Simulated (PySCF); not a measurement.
**Telling isomers of C8H8O apart by NMR**

PySCF 2.14.0 with density-fitted response routines calculation with shieldings: GIAO PBE0/pcSseg-1 and geometry from GFN2-xTB; a single conformation, relativity neglected, isolated molecule, equivalent nuclei averaged.

References, each an isolated molecule treated in the same way: 1H (31.72 ppm), 13C (186.93 ppm) vs TMS. Where no couplings were computed, multiplicities follow the n + 1 count of equivalent neighbours, and m marks all less simple cases (inequivalent or close neighbours, rings, F or P nearby). Shifts are as computed. Against solution values, carbons near 30 ppm lie about +3 ppm off and those near 130 ppm about +5 ppm. Of 1211 compounds with measured shifts, 218 miss one by over three times the rms of a fit or turn the order of signals round; such compounds aren't used in these exercises.

(1) Tabulate the signals of `C=C/C(C=O)=C\C#CC`, `Cc1cccc(C=O)c1` and their relative energies.

(2) What is the quickest way to tell C=C/C(C=O)=C\C#CC from Cc1cccc(C=O)c1?

Answers

(1) 
| SMILES | carbon types | δC | δH | E rel. (kcal/mol) |
| --- | --- | --- | --- | --- |
| C=C/C(C=O)=C\C#CC | 3×C 3×CH 1×CH2 1×CH3 | 192.2, 144.9, 141.0, 130.4, 123.3, 120.7, 85.6, 7.1 | 10.35 (s, 1H), 7.44 (m, 1H), 6.88 (s, 1H), 6.18 (m, 1H), 5.70 (m, 1H), 2.46 (s, 3H) | 70.4 |
| Cc1cccc(C=O)c1 | 2×C 5×CH 1×CH3 | 196.1, 144.2, 141.0, 140.8, 140.1, 134.6, 131.3, 24.0 | 10.18 (s, 1H), 8.37 (d, 1H), 7.78 (m, 1H), 7.74 (m, 1H), 7.70 (s, 1H), 2.63 (s, 3H) | 0.0 |

Energies are electronic energies at PBE0/pcSseg-1 on these geometries, without zero-point or thermal terms, each for the one conformer computed, which needn't be the lowest.

(2) Both give the same number of carbon signals, but DEPT or the intensities differ. The first has a terminal =CH2 carbon at 120.7 ppm, the second a methyl carbon on an aromatic ring (CH3) at 24.0 ppm. Their most deshielded carbons lie at 192.2 and 196.1 ppm.

Timing: of two timed runs behind this (PBE0/pcSseg-1 NMR shielding; inputs of 17 atoms), the shorter took 2.4 min of wall time and the longer 2.8 min, on one thread of Intel Xeon at 2.5 GHz. The hosts were shared with other jobs.
